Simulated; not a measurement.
Reactions of C₄H₇Cl₃Si₂ (`C=C[SiH](Cl)C=C[SiH](Cl)Cl`).

Gas-phase electronic energies from the program, PBE0-D4/def2-TZVP geometries. CCSD(T)/CBS is the MP2 limit (def2-TZVPP, def2-QZVPP) plus CCSD(T) − MP2 in def2-TZVPP, frozen cores. This one scheme is used for every species. Double bonds are as drawn, so ΔE can hold a change between cis and trans. For Ge outer-core shells are correlated without core-valence functions, which leaves a few kJ/mol of doubt a bond. Scalar relativity is left out up to krypton. One conformer a species, not always the lowest.

```csv
reaction,CCSD/CBS(def2) (kJ/mol)
`C=C[SiH](Cl)/C=C\[SiH](Cl)Cl` + `[NH2][GeH2][Cl]` → `[Cl][GeH2][NH][SiH](Cl)Cl` + `C=C[SiH](Cl)C=C`,-78
`C=C[SiH](Cl)/C=C\[SiH](Cl)Cl` + HCl → `Cl[SiH](Cl)Cl` + `C=C[SiH](Cl)C=C`,-99
`C=C[SiH](Cl)/C=C\[SiH](Cl)Cl` + NH₃ → `N[SiH](Cl)Cl` + `C=C[SiH](Cl)C=C`,-70
`C=C[SiH](Cl)/C=C\[SiH](Cl)Cl` + `O[SiH3]` → `[SiH3]O[SiH](Cl)Cl` + `C=C[SiH](Cl)C=C`,-135
`C=C[SiH](Cl)/C=C\[SiH](Cl)Cl` + `C=C` → `C=C[SiH](Cl)C=C` + `C=C[SiH](Cl)Cl`,-13
`C=C[SiH](Cl)/C=C\[SiH](Cl)Cl` + `C=C[SiH2]S` → `C=C[SiH2]S[SiH](Cl)Cl` + `C=C[SiH](Cl)C=C`,-71
```

**Question.** Give the CCSD(T)/CBS values in the same order. (An estimate is asked.)

**Answer.** The program gave: -74, -94, -65, -129, -10, -71 kJ/mol.

Largest T1 diagnostic: 0.011, for `C=C[SiH2]S`.

Wall times of runs on species here: PBE0-D4/def2-TZVP vibrational analysis (11 runs), 1.5 s to 4.5 min each. They ran on 2 to 4 threads of various AMD EPYC and Arm Neoverse processors (where recorded), plus one NVIDIA H100 GPU for one of the runs. Some shared hosts and GPUs; development build.
